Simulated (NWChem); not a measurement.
```json
[
 {"": "A", "SMILES": "[F][ZnH]", "formula": "ZnHF", "geometry optimised at": "PBE0/def2-SVP"},
 {"": "B", "SMILES": "S[Si]N", "formula": "SiNH3S, singlet", "geometry optimised at": "PBE0/def2-SVP"},
 {"": "C", "SMILES": "[NH2][Sn][SH]", "formula": "SnNH3S, singlet", "geometry optimised at": "PBE0/def2-SVP"},
 {"": "D", "SMILES": "[F][Zn][Br]", "formula": "ZnBrF", "geometry optimised at": "PBE0/def2-SVP"}
]
```

Problem. Rank by static isotropic polarisability, lowest first, as NWChem gives it at PBE0/def2-SVPD; def2 core potentials past Kr. Flexible species stand in one conformer each, which need not be the lowest.

Solution. A (24.0 bohr³), D (42.2 bohr³), B (63.4 bohr³), C (77.5 bohr³)
